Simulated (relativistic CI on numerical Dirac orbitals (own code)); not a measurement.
# Level scheme of Cf XXXVIII

Method of calculation: Dirac-Coulomb-Breit CI, KLI orbitals optimised for each configuration, model QED, unscaled Slater integrals (own radial code, finite nucleus).

Configuration list (outside the closed core [Kr]): 4d¹⁰4f¹⁴5s, 4d¹⁰4f¹⁴5p, 4d¹⁰4f¹⁴5d, 4d¹⁰4f¹³5s², 4d¹⁰4f¹⁴5f, 4d¹⁰4f¹²5s5p², 4d¹⁰4f¹³5s5p, 4d¹⁰4f¹⁴5g, 4d¹⁰4f¹³5p², 4d¹⁰4f¹²5s²5p, 4d¹⁰4f¹²5s5d², 4d¹⁰4f¹³5p5d, 4d¹⁰4f¹³5s5d, 4d¹⁰4f¹⁴6s, 4d¹⁰4f¹²5s²5d, 4d⁹4f¹⁴5s². Levels of other configurations are missing.

The lowest level is 4d¹⁰4f¹⁴5s ²S1/2, with 100 % of that term; Hund's rules for 4d¹⁰4f¹⁴5s give ²S with J = 1/2, in agreement.

| No. | Configuration | Term | J | E (eV) | % | Next component (%) | Lifetime (s) |
| --- | --- | --- | --- | --- | --- | --- | --- |
| 1 | 4d¹⁰4f¹⁴5s | ²S | 1/2 | 0.000 | 100 |  |  |
| 2 | 4d¹⁰4f¹⁴5p | ²P° | 1/2 | 81.597 | 100 |  | 1.77e-11 |
| 3 | 4d¹⁰4f¹⁴5p | ²P° | 3/2 | 194.390 | 100 |  | 1.28e-12 |
| 4 | 4d¹⁰4f¹³5s² | ²F° | 7/2 | 226.715 | 99 |  |  |
| 5 | 4d¹⁰4f¹³5s² | ²F° | 5/2 | 243.674 | 100 |  |  |
| 6 | 4d¹⁰4f¹³5s5p | ⁴D | 7/2 | 298.711 | 33 | 26 ⁴F | 3.18e-09 |
| 7 | 4d¹⁰4f¹³5s5p | ²G | 7/2 | 304.527 | 34 | 27 ⁴D | 4.83e-11 |
| 8 | 4d¹⁰4f¹³5s5p | ²G | 9/2 | 304.665 | 39 | 35 ⁴G | 4.31e-11 |
| 9 | 4d¹⁰4f¹³5s5p | ²D | 5/2 | 305.047 | 37 | 25 ²F | 4.28e-11 |
| 10 | 4d¹⁰4f¹³5s5p | ⁴G | 5/2 | 315.909 | 56 | 16 ²F | 1.28e-09 |
| 11 | 4d¹⁰4f¹⁴5d | ²D | 3/2 | 319.438 | 87 | 6 4d¹⁰4f¹³5s5p ⁴F | 7.47e-13 |
| 12 | 4d¹⁰4f¹³5s5p | ²G | 7/2 | 321.867 | 42 | 31 ⁴G | 4.23e-11 |
| 13 | 4d¹⁰4f¹³5s5p | ²D | 5/2 | 322.021 | 30 | 25 ²F | 4.71e-11 |
| 14 | 4d¹⁰4f¹³5s5p | ⁴F | 3/2 | 323.057 | 41 | 34 ²D | 4.73e-12 |
| 15 | 4d¹⁰4f¹⁴5d | ²D | 5/2 | 340.685 | 100 |  | 2.05e-12 |
| 16 | 4d¹⁰4f¹³5p² | ²F° | 7/2 | 391.261 | 36 | 18 ⁴F° | 7.25e-12 |
| 17 | 4d¹⁰4f¹³5p² | ²F° | 5/2 | 408.793 | 41 | 30 ⁴G° | 7.18e-12 |
| 18 | 4d¹⁰4f¹³5s5p | ⁴G | 11/2 | 412.044 | 100 |  | 1.27e-07 |
| 19 | 4d¹⁰4f¹³5s5p | ²D | 3/2 | 413.675 | 72 | 26 ⁴D | 3.89e-09 |
| 20 | 4d¹⁰4f¹³5s5p | ⁴D | 5/2 | 414.272 | 39 | 30 ²F | 9.78e-11 |
| 21 | 4d¹⁰4f¹³5s5p | ²F | 7/2 | 415.205 | 34 | 29 ⁴F | 9.50e-11 |
| 22 | 4d¹⁰4f¹³5s5p | ⁴F | 9/2 | 415.342 | 56 | 26 ²G | 1.37e-10 |
| 23 | 4d¹⁰4f¹³5s5p | ²D | 5/2 | 424.832 | 69 | 20 ²F | 9.72e-13 |
| 24 | 4d¹⁰4f¹³5s5p | ²G | 9/2 | 425.413 | 71 | 17 ⁴G | 8.97e-13 |
| 25 | 4d¹⁰4f¹³5s5p | ⁴D | 1/2 | 427.581 | 100 |  | 9.41e-08 |
| 26 | 4d¹⁰4f¹³5s5p | ²F | 7/2 | 427.749 | 70 | 15 ²G | 8.52e-13 |
| 27 | 4d¹⁰4f¹³5s5p | ⁴D | 3/2 | 429.600 | 59 | 26 ⁴F | 6.98e-11 |
| 28 | 4d¹⁰4f¹³5s5p | ²G | 9/2 | 430.665 | 63 | 31 ⁴G | 3.99e-11 |
| 29 | 4d¹⁰4f¹³5s5p | ⁴F | 5/2 | 431.907 | 50 | 18 ⁴D | 9.62e-11 |
| 30 | 4d¹⁰4f¹³5s5p | ⁴F | 7/2 | 432.352 | 31 | 28 ⁴G | 5.96e-11 |
| 31 | 4d¹⁰4f¹³5s5p | ²D | 3/2 | 441.362 | 73 | 25 ⁴F | 9.60e-13 |
| 32 | 4d¹⁰4f¹³5s5p | ²G | 7/2 | 442.740 | 70 | 17 ²F | 8.84e-13 |
| 33 | 4d¹⁰4f¹³5s5p | ²F | 5/2 | 444.603 | 72 | 12 ⁴G | 8.47e-13 |
| 34 | 4d¹⁰4f¹⁴5f | ²F° | 5/2 | 493.715 | 100 |  | 1.11e-12 |
| 35 | 4d¹⁰4f¹⁴5f | ²F° | 7/2 | 499.049 | 99 |  | 1.40e-12 |
| 36 | 4d¹⁰4f¹³5p² | ⁴F° | 9/2 | 499.074 | 55 | 30 ⁴G° | 1.16e-12 |
| 37 | 4d¹⁰4f¹³5p² | ²F° | 5/2 | 500.296 | 48 | 29 ⁴F° | 1.15e-12 |
| 38 | 4d¹⁰4f¹³5p² | ²H° | 11/2 | 500.625 | 65 | 32 ⁴G° | 1.82e-12 |
| 39 | 4d¹⁰4f¹³5p² | ²P° | 3/2 | 500.646 | 59 | 26 ²D° | 1.81e-12 |
| 40 | 4d¹⁰4f¹³5p² | ²D° | 5/2 | 501.816 | 69 | 20 ⁴D° | 1.69e-12 |
| 41 | 4d¹⁰4f¹³5p² | ²G° | 7/2 | 501.891 | 42 | 21 ⁴D° | 1.19e-12 |
| 42 | 4d¹⁰4f¹³5p² | ²F° | 7/2 | 503.127 | 54 | 34 ⁴D° | 1.54e-12 |
| 43 | 4d¹⁰4f¹³5p² | ²G° | 9/2 | 503.898 | 69 | 20 ⁴G° | 1.62e-12 |
| 44 | 4d¹⁰4f¹³5p² | ⁴F° | 3/2 | 514.867 | 75 | 20 ²D° | 1.22e-12 |
| 45 | 4d¹⁰4f¹³5p² | ²P° | 1/2 | 517.101 | 66 | 31 ⁴D° | 1.74e-12 |
| 46 | 4d¹⁰4f¹³5p² | ²H° | 9/2 | 517.786 | 61 | 21 ²G° | 1.82e-12 |
| 47 | 4d¹⁰4f¹³5p² | ⁴G° | 7/2 | 517.937 | 43 | 31 ²F° | 1.11e-12 |
| 48 | 4d¹⁰4f¹³5p² | ⁴G° | 5/2 | 518.353 | 47 | 18 ²F° | 1.21e-12 |
| 49 | 4d¹⁰4f¹³5p² | ²D° | 3/2 | 520.052 | 59 | 32 ⁴D° | 1.56e-12 |
| 50 | 4d¹⁰4f¹³5p² | ²G° | 7/2 | 520.448 | 60 | 13 ²F° | 1.73e-12 |
| 51 | 4d¹⁰4f¹³5p² | ²F° | 5/2 | 521.264 | 43 | 24 ²D° | 1.51e-12 |
| 52 | 4d¹⁰4f¹²5s²5p | ⁴G° | 11/2 | 536.330 | 58 | 21 ²H° | 1.71e-09 |
| 53 | 4d¹⁰4f¹²5s²5p | ²I° | 13/2 | 537.219 | 44 | 27 ⁴I° | 2.58e-08 |
| 54 | 4d¹⁰4f¹²5s²5p | ²F° | 7/2 | 538.347 | 32 | 32 ⁴D° | 2.40e-09 |
| 55 | 4d¹⁰4f¹²5s²5p | ²G° | 9/2 | 538.957 | 36 | 27 ²H° | 8.06e-09 |
| 56 | 4d¹⁰4f¹³5s5d | ⁴P° | 5/2 | 542.273 | 63 | 27 ⁴D° | 6.15e-13 |
| 57 | 4d¹⁰4f¹³5s5d | ²H° | 9/2 | 544.487 | 49 | 36 ⁴H° | 6.15e-13 |
| 58 | 4d¹⁰4f¹²5s²5p | ²D° | 3/2 | 544.916 | 38 | 29 ²P° | 4.01e-10 |
| 59 | 4d¹⁰4f¹²5s²5p | ²F° | 5/2 | 545.240 | 46 | 23 ²D° | 8.79e-10 |
| 60 | 4d¹⁰4f¹³5s5d | ⁴F° | 7/2 | 545.819 | 38 | 28 ⁴D° | 6.02e-13 |
| 61 | 4d¹⁰4f¹³5s5d | ²P° | 3/2 | 546.244 | 36 | 21 ⁴D° | 5.46e-13 |
| 62 | 4d¹⁰4f¹³5s5d | ⁴H° | 11/2 | 546.515 | 47 | 39 ²H° | 5.61e-13 |
| 63 | 4d¹⁰4f¹³5s5d | ²F° | 5/2 | 548.407 | 32 | 26 ⁴F° | 5.69e-13 |
| 64 | 4d¹⁰4f¹³5s5d | ⁴G° | 9/2 | 548.712 | 30 | 29 ⁴F° | 5.73e-13 |
| 65 | 4d¹⁰4f¹³5s5d | ²G° | 7/2 | 549.243 | 37 | 18 ²F° | 5.66e-13 |
| 66 | 4d¹⁰4f¹²5s²5p | ⁴I° | 11/2 | 553.086 | 52 | 20 ²I° | 3.99e-10 |
| 67 | 4d¹⁰4f¹²5s²5p | ⁴G° | 9/2 | 553.472 | 31 | 30 ⁴H° | 3.27e-11 |
| 68 | 4d¹⁰4f¹²5s²5p | ⁴G° | 7/2 | 555.062 | 32 | 25 ²G° | 2.82e-10 |
| 69 | 4d¹⁰4f¹²5s²5p | ²P° | 1/2 | 555.535 | 50 | 36 ⁴D° | 1.08e-10 |
| 70 | 4d¹⁰4f¹²5s²5p | ²H° | 9/2 | 555.795 | 33 | 26 ²G° | 5.76e-11 |

Energies count from the lowest computed level; ° marks odd parity; lifetimes are radiative, by E1, M1, E2, M2 decay to levels of this space only; some are left blank where a channel outside the calculation adds to the decay or the decay crosses a small, uncertain gap.

The mean weight of the leading LS term, summed over parents, in these 70 levels is 57 %, and that of the leading jj configuration (from the same eigenvectors) 98 %, so jj coupling describes them better and the LS labels are nominal.

At this charge energies of transitions that change n are usually good to better than 1 %, and those within a shell (Δn = 0) to a few per cent.

LS names give the leading component of a level, which can be under half, so a name can repeat, a term be missing and a line seem to break the LS rules.

The calculation behind this took 1.3 s of wall time on one thread (processor not recorded).
